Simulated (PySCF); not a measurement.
**Lu(HCOO)3: from a saddle point downhill**

PySCF 2.14.0, RKS B3LYP, Lu lcecp-1-SVP with ECP60, O def2-SVP, C def2-SVP, H def2-SVP; non-relativistic Hamiltonian with scalar-relativistic core potentials where named; density fitting; no spin-orbit coupling. Relaxed within the symmetry of its start, the geometry (D3h) is

```xyz
13

Lu    0.0000    0.0000    0.0000
O     2.0012    0.0000    1.1004
O     2.0012    0.0000   -1.1004
C     2.6273    0.0000    0.0000
H     3.7370    0.0000    0.0000
O    -1.0006    1.7331    1.1004
O    -1.0006    1.7331   -1.1004
C    -1.3137    2.2753    0.0000
H    -1.8685    3.2363    0.0000
O    -1.0006   -1.7331    1.1004
O    -1.0006   -1.7331   -1.1004
C    -1.3136   -2.2753    0.0000
H    -1.8685   -3.2364    0.0000
```

and its lowest harmonic modes are -79, 27, 27, 69, 79, 79 cm⁻¹ (negative: unstable). It was moved along the lowest mode and relaxed again, within the group D3 that the move left.

(1) Where does it end, and how much lower?

(2) How do the contacts change?

(3) Is the end a minimum?

An lcecp potential fixes the number of 4f electrons, so in runs with it no electron can move into or out of that shell.

State: singlet in the valence, with the 4f electrons in the core potential.

Answers

(1) In D3, 0.042 eV lower, after 15 steps:
```xyz
13

Lu    0.0000    0.0000    0.0000
O     1.9979    0.4288    1.0149
O     1.9979   -0.4288   -1.0149
C     2.6227    0.0000    0.0000
H     3.7322    0.0000    0.0000
O    -1.3703    1.5158    1.0149
O    -0.6276    1.9446   -1.0149
C    -1.3113    2.2713    0.0000
H    -1.8661    3.2322    0.0000
O    -0.6276   -1.9446    1.0149
O    -1.3703   -1.5158   -1.0149
C    -1.3113   -2.2713    0.0000
H    -1.8661   -3.2322    0.0000
```

(2) 
```csv
contact,saddle (Å),end (Å)
Lu1–O2 (HCOO),2.284,2.282
Lu1–O6 (HCOO),2.284,2.282
Lu1–O10 (HCOO),2.284,2.282
Lu1–O3 (HCOO),2.284,2.282
Lu1–O11 (HCOO),2.284,2.282
```


(3) Yes; lowest modes 42, 42, 52, 63, 68, 68 cm⁻¹.

Timing: 4 timed runs behind this (inputs of 13 atoms) took 43 s to 2.6 min of wall time each, on 4 threads of Arm Neoverse V1. The hosts were shared with other jobs, which can slow a run.
